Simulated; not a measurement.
Ideal-gas functions of `C=[N][AlH][NH2]` at 800 K and 1 bar, from a frequency run at PBE0-D4/def2-TZVP.

Molar mass 72.05 g/mol, point group Cs (symmetry number 1), electronic degeneracy 1, moments of inertia 25.056, 167.4, 188.984 u Å². Harmonic wavenumbers (cm⁻¹, unscaled): 75, 129, 250, 294, 334, 354, 511, 584, 635, 737, 849, 1126, 1204, 1532, 1565, 1871, 1964, 2946, 2988, 3617, 3708.

Use S(trans) = R[1.5 ln M + 2.5 ln T − 1.1517]; rotational temperatures θ = 24.2544 K / I; S(rot) = R[ln(√π/σ · √(T³/θAθBθC)) + 1.5]; for each mode x = 1.438777 ν̃/T, S = R[x/(eˣ − 1) − ln(1 − e⁻ˣ)] and H = RT x/(eˣ − 1); 1 cm⁻¹ = 0.0119627 kJ/mol; R = 8.31446 J/(mol·K).

Q: By hand: the entropy, in J/(mol·K).

A: Translation 182.7. Rotation: θ = 0.968, 0.1449, 0.1283 K, giving 117.3. Vibration, mode by mode: 24.98, 20.48, 15.03, 13.71, 12.68, 12.21, 9.30, 8.28, 7.65, 6.55, 5.56, 3.74, 3.35, 2.10, 2.01, 1.29, 1.13, 0.26, 0.25, 0.09, 0.08, in all 150.7. Electronic 0.0. Sum 450.7 J/(mol·K).

Q: By hand: H − E and G − E in kJ/mol, counted from the electronic energy.

A: Zero-point energy ½ × 27273 × 0.0119627 = 163.1; thermal vibration 57.8; translation, rotation and pV give 4 RT = 26.6. H − E = 247.5 kJ/mol, and G − E = 247.5 − 800 × 450.7/1000 = -113.1 kJ/mol.

Vibration gives 33 % of the entropy, 45.5 J/(mol·K) of it from the modes under 150 cm⁻¹: soft modes count most, and the harmonic formula is weakest for them. The sum counts one conformer and one mirror image; others add a mixing term.

Wall-clock times of runs on this molecule (9 atoms): PBE0-D4/def2-TZVP relaxation, 24 s; PBE0-D4/def2-TZVP vibrational analysis, 2 min. They ran on 2 threads of Arm Neoverse V1. The hosts were shared, and the program was a development build.
